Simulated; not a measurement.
Reactions of CH$_{6}$AlClSi (`[SiH3][CH2][AlH][Cl]`).

Computed with an electronic-structure code on PBE0-D4/def2-TZVP structures; ΔE is electronic, products minus reactants. CCSD(T)/CBS adds triple-zeta CCSD(T) − MP2 to the extrapolated MP2 energy (def2 sets, frozen cores). This one scheme is used for every species. Functionals use def2-TZVPP. Elements past krypton have def2 core potentials. For Cd outer-core shells are correlated without core-valence functions, which leaves a few kJ/mol of doubt a bond. Each species was taken in one conformer, which may not be the lowest.

```json
{"reaction": "`[SiH3][CH2][AlH][Cl]` + `[SiH3]S` → `[SiH3][CH2][AlH][S][SiH3]` + HCl", "ωB97X-V (eV)": "0.47", "HF/CBS(def2) (eV)": "0.66", "CCSD/CBS(def2) (eV)": "0.46", "MP2/CBS(def2) (eV)": "0.41", "CCSD(T)/CBS(def2) (eV)": "0.42"}
{"reaction": "`[SiH3][CH2][AlH][Cl]` + `[OH][Cd][O][SiH3]` → `[SiH3][O][Cd][O][SiH3]` + `[CH3][AlH][Cl]`", "ωB97X-V (eV)": "-1.00", "HF/CBS(def2) (eV)": "-1.29", "CCSD/CBS(def2) (eV)": "-1.02", "MP2/CBS(def2) (eV)": "-0.98", "CCSD(T)/CBS(def2) (eV)": "-0.98"}
{"reaction": "`[SiH3][CH2][AlH][Cl]` + `OC(O)=S` → `OC(=S)OC[SiH3]` + `[AlH2][Cl]`", "ωB97X-V (eV)": "1.19", "HF/CBS(def2) (eV)": "1.12", "CCSD/CBS(def2) (eV)": "1.27", "MP2/CBS(def2) (eV)": "1.35", "CCSD(T)/CBS(def2) (eV)": "1.27"}
{"reaction": "`[SiH3][CH2][AlH][Cl]` + `N=C[Si](O)(F)[SiH3]` → `N=[CH][AlH][CH2][SiH3]` + `O[Si](F)([SiH3])Cl`", "ωB97X-V (eV)": "0.73", "HF/CBS(def2) (eV)": "0.75", "CCSD/CBS(def2) (eV)": "0.74", "MP2/CBS(def2) (eV)": "0.73", "CCSD(T)/CBS(def2) (eV)": "0.73"}
{"reaction": "`[SiH3][CH2][AlH][Cl]` + `O[SiH2]O` → `O[SiH2]OC[SiH3]` + `[AlH2][Cl]`", "ωB97X-V (eV)": "1.35", "HF/CBS(def2) (eV)": "1.27", "CCSD/CBS(def2) (eV)": "1.44", "MP2/CBS(def2) (eV)": "1.56", "CCSD(T)/CBS(def2) (eV)": "1.46"}
{"reaction": "`[SiH3][CH2][AlH][Cl]` + `CNC` → `C[N](C)[AlH][Cl]` + `C[SiH3]`", "ωB97X-V (eV)": "-0.85", "HF/CBS(def2) (eV)": "-0.85", "CCSD/CBS(def2) (eV)": "-0.85", "MP2/CBS(def2) (eV)": "-0.88", "CCSD(T)/CBS(def2) (eV)": "-0.86"}
{"reaction": "`[SiH3][CH2][AlH][Cl]` + CH₃SH → `CS[SiH3]` + `[CH3][AlH][Cl]`", "ωB97X-V (eV)": "-0.47", "HF/CBS(def2) (eV)": "-0.48", "CCSD/CBS(def2) (eV)": "-0.47", "MP2/CBS(def2) (eV)": "-0.51", "CCSD(T)/CBS(def2) (eV)": "-0.47"}
{"reaction": "`[SiH3][CH2][AlH][Cl]` + CH₃NH₂ → `C[NH][AlH][Cl]` + `C[SiH3]`", "ωB97X-V (eV)": "-0.88", "HF/CBS(def2) (eV)": "-0.94", "CCSD/CBS(def2) (eV)": "-0.88", "MP2/CBS(def2) (eV)": "-0.89", "CCSD(T)/CBS(def2) (eV)": "-0.87"}
{"reaction": "`[SiH3][CH2][AlH][Cl]` + `N=C=O` → `O=C=[N][AlH][Cl]` + `C[SiH3]`", "ωB97X-V (eV)": "-1.37", "HF/CBS(def2) (eV)": "-1.63", "CCSD/CBS(def2) (eV)": "-1.40", "MP2/CBS(def2) (eV)": "-1.38", "CCSD(T)/CBS(def2) (eV)": "-1.36"}
{"reaction": "`[SiH3][CH2][AlH][Cl]` + `[NH2][AlH][Cl]` → `[SiH3][NH][AlH][Cl]` + `[CH3][AlH][Cl]`", "ωB97X-V (eV)": "-0.42", "HF/CBS(def2) (eV)": "-0.53", "CCSD/CBS(def2) (eV)": "-0.44", "MP2/CBS(def2) (eV)": "-0.43", "CCSD(T)/CBS(def2) (eV)": "-0.43"}
```

Largest T1 diagnostic: 0.018, for `N=C=O`.

Wall times of runs on species here (2 to 14 atoms): PBE0-D4/def2-TZVPP single point (26 runs), 0.2 to 8.5 s each on 2 to 4 threads, plus one NVIDIA H100 GPU for 3 of the runs; wB97X-V/def2-TZVPP single point (26 runs), 0.6 to 20 s each on 2 to 4 threads, plus one NVIDIA H100 GPU for 3 of the runs; CCSD(T)/def2-TZVPP single point (26 runs), 0.25 s to 20 min each on 2 to 4 threads, plus one NVIDIA H100 GPU for 3 of the runs; PBE0-D4/def2-TZVP relaxation (26 runs), 0.65 s to 1.9 min each on 2 to 4 threads, plus one NVIDIA H100 GPU for 3 of the runs; PBE0-D4/def2-TZVP vibrational analysis (22 runs), 1.5 s to 5.4 min each on 2 to 4 threads, plus one NVIDIA H100 GPU for one of the runs. They ran on various AMD EPYC, Arm Neoverse and Intel Xeon processors (where recorded). Some hosts and some GPUs were shared, and the program was a development build.
